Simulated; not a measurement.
`CO[SiH](F)[O][GeH3]` + H₂ → `F[SiH2][O][GeH3]` + CH₃OH at 600 K and 1 bar (hydrogenolysis of the Si–O bond).

Program: an electronic-structure code. Geometries: PBE0-D4/def2-TZVP. ΔE: electronic, gas phase. CBS: MP2 limit from def2 TZ/QZ plus the TZ coupled-cluster correction, frozen cores. This one scheme is used for every species. For Ge outer-core shells are correlated without core-valence functions, which leaves a few kJ/mol of doubt a bond. Scalar relativity is left out up to krypton. Each species was taken in one conformer, which may not be the lowest.

| species | CCSD(T)/CBS energy (Eh) | H − E (kJ/mol) | S (J/(mol·K)) |
| --- | --- | --- | --- |
| `CO[SiH](F)[O][GeH3]` | -2657.77092 | 298.3 | 545.2 |
| H₂ | -1.17544 | 43.9 | 150.8 |
| `F[SiH2][O][GeH3]` | -2543.28863 | 184.9 | 443.9 |
| CH₃OH | -115.61712 | 163.6 | 277.3 |

H − E and S are ideal-gas, rigid-rotor, harmonic terms from PBE0-D4/def2-TZVP, for one conformer and one mirror image of each species. The MP2-based limit puts H₂ 0.8 mEh under its directly extrapolated value; such offsets cancel only in part. 1 Eh = 2625.50 kJ/mol, R = 8.31446 J/(mol·K).

By hand: ΔE, ΔH, ΔS and ΔG.

ΔE = (-2543.28863) + (-115.61712) − (-2657.77092) − (-1.17544) = 0.04061 Eh = 106.6 kJ/mol. Δ(H − E) = 184.9 + 163.6 − 298.3 − 43.9 = 6.3, so ΔH = 112.9 kJ/mol. ΔS = 443.9 + 277.3 − 545.2 − 150.8 = 25.2 J/(mol·K). ΔG = 112.9 − 600 × (25.2)/1000 = 97.8 kJ/mol.

By hand: the equilibrium constant, and the temperature at which ΔG would vanish if ΔH and ΔS stayed fixed.

log₁₀ K = −ΔG/(RT ln 10) = -8.5. ΔG = 0 at ΔH/ΔS = 4480 K, far beyond where these terms or the molecules hold.

ΔH outweighs TΔS. A doubt of 5 kJ/mol in ΔE shifts log₁₀ K by 0.4 here. Other conformers and mirror images would add mixing entropy, several J/(mol·K) or more a flexible species. Modes under 60 cm⁻¹, often nearly free rotors, make the harmonic entropy too high. These are equilibria of isolated gas molecules and say nothing of rates. Largest T1 diagnostic: 0.012 (customary marks: 0.02 for closed shells, 0.045 for open ones).

Wall times of runs on species here (2 to 13 atoms): PBE0-D4/def2-TZVP relaxation (4 runs), 0.15 to 25 s each on 2 to 4 threads, plus one NVIDIA H100 GPU for one of the runs; PBE0-D4/def2-TZVP vibrational analysis (4 runs), 0.15 s to 1.9 min each on 2 to 4 threads, plus one NVIDIA H100 GPU for one of the runs. The processor was Arm Neoverse V2 (where recorded). Some hosts and some GPUs were shared, and the program was a development build.
